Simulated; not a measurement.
Cost and result up the ladder for Ti(NCS)(NMe2)3 (C₇H₁₈N₄STi) (31 atoms). Total charge 0; singlet. Geometry: PBE-D4/def2-SVP.

Cartesian coordinates in Å:
```
Ti 0.376 0.220 -0.148
N 1.995 1.163 -0.783
C 2.986 1.740 -1.173
S 4.293 2.499 -1.686
N -0.129 -1.170 -1.331
C -0.211 -0.770 -2.725
C -0.379 -2.574 -1.097
H 0.524 -1.318 -3.363
H 0.008 0.315 -2.834
H -1.227 -0.952 -3.152
H -0.296 -2.804 -0.016
H -1.404 -2.870 -1.431
H 0.339 -3.226 -1.651
N -1.101 1.396 0.003
C -0.824 2.611 0.748
C -2.432 1.327 -0.555
H -0.935 3.525 0.117
H 0.220 2.605 1.133
H -1.505 2.725 1.627
H -2.568 0.378 -1.109
H -3.215 1.374 0.241
H -2.637 2.174 -1.256
N 0.651 -0.562 1.556
C 1.856 -1.367 1.654
C -0.088 -0.439 2.790
H 2.579 -0.951 2.397
H 2.382 -1.405 0.675
H 1.631 -2.419 1.956
H -0.988 0.189 2.639
H -0.426 -1.435 3.169
H 0.526 0.021 3.603
```

The program on 2 threads of AMD EPYC 7R13 on a shared host and a share (18 GiB) of an NVIDIA H100 80GB HBM3. Times are rough, and most runs start from the orbitals of an earlier one. CAM-B3LYP-D4/def2-TZVP serves as the yardstick here, not as an exact answer. Differences are given only for rows in sets of like size (and for xTB, whose basis is part of the method), since another set adds its own error. Binding counts from free atoms at the same level (Ti triplet, N quartet, C triplet, S triplet, H doublet; other spins of the atoms weren't run), without zero-point energy or a counterpoise term.

LC-ωPBE has ω = 0.4 bohr⁻¹. Correlated methods freeze 21 core orbitals; core or outer-core shells of Ti are correlated, in sets that lack core-valence functions. The rows differ in basis, and correlated rows in double-zeta sets carry the largest basis error. Single mean-field runs in def2-TZVP are fitted with def2-universal-jkfit.

Correlated methods converge slowly with the basis, most of all in double-zeta sets.

| level | functions | binding energy per atom (eV) | difference from CAM-B3LYP-D4/def2-TZVP (eV) | remarks |
| --- | --- | --- | --- | --- |
| MP2/def2-TZVP | 531 | 4.02 | -0.09 | test for broken spin undecided |
| PBE0-D4/def2-SVP | 293 | 4.17 | – | – |
| PBE0-D4/def2-TZVP | 531 | 4.13 | 0.01 | – |
| CAM-B3LYP-D4/def2-TZVP | 531 | 4.11 | 0.00 | – |
| CCSD(T)/def2-SVP | 293 | 3.91 | – | – |
| LC-ωPBE/def2-TZVP (with forces) | 531 | 4.07 | -0.05 | – |
| PBE-D4/def2-SVP | 293 | 4.30 | – | – |

Estimate how long each takes.

PBE0-D4/def2-SVP 2.1 s; PBE-D4/def2-SVP 2.1 s; PBE0-D4/def2-TZVP 2.3 s; CAM-B3LYP-D4/def2-TZVP 2.9 s; MP2/def2-TZVP 3.4 s; LC-ωPBE/def2-TZVP (with forces) 4.2 s; CCSD(T)/def2-SVP 15 s. On shared hardware such times vary by a factor of up to 3.
